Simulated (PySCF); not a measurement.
# Ra(II) with different ligands

Computed with PySCF 2.14.0, PBE0, def2-SVP on the ligands, density fitting, scalar-relativistic core potentials, no spin-orbit coupling, vacuum. The metal has CRENBL with ECP78. Each complex is relaxed within the symmetry of a template of the same shape. Distances are means of the shortest metal–ligand contacts, charges and spins Mulliken's; removal energies are rigid, with the ligand's formal charge and no counterpoise, so too large; for an anion taken off a cation in vacuum most of it is the attraction of opposite charges, and multiply charged cations can part far more cheaply with an electron moved from ligand to metal. Ligands: NC cyanide bound by N.

| complex | point group | M–first ligand (Å) | charge on M (e) | dipole (D) | HOMO–LUMO gap (eV) | removal of one first-named ligand (eV) | strongest infrared band, degenerate modes summed (cm⁻¹) | unstable modes (below −25 cm⁻¹) |
| --- | --- | --- | --- | --- | --- | --- | --- | --- |
| RaBr2 | C2v | 2.999 | 1.12 | 7.36 | 4.71 | 6.70 | 184 | 0 |
| RaCl2 | C2v | 2.823 | 1.05 | 7.54 | 5.02 | 7.40 | 273 | 0 |
| Ra(NC)2 | C2v | 2.570 | 1.27 | 10.10 | 4.69 | 6.70 | 2166 | 0 |
| Ra(OH)2 | C2v | 2.345 | 1.06 | 4.71 | 4.80 | 8.94 | – | 0 |
| Ra(CN)2 | C2v | 2.732 | 1.34 | 10.25 | 5.45 | 6.61 | 278 | 0 |

(1) What does the calculation give for RaH2?

One start shape was tried for each, so a minimum needn't be the lowest isomer.

## Answers

(1) point group: C2v, M–first ligand (Å): 2.365, charge on M (e): 0.82, dipole (D): 7.71, HOMO–LUMO gap (eV): 3.51, removal of one first-named ligand (eV): 7.61, strongest infrared band, degenerate modes summed (cm⁻¹): 1108, unstable modes (below −25 cm⁻¹): 0.
```xyz
3

Ra    0.0000    0.0000   -0.2334
H     1.9158    0.0000    1.1526
H    -1.9158    0.0000    1.1526
```

Timing: 24 timed runs behind this (inputs of 3 to 5 atoms) took 0.1 s to 2.8 min of wall time each (median 8.1 s), on 2 threads of Arm Neoverse V1 or Arm Neoverse V2. The hosts were shared, so the times are rough.
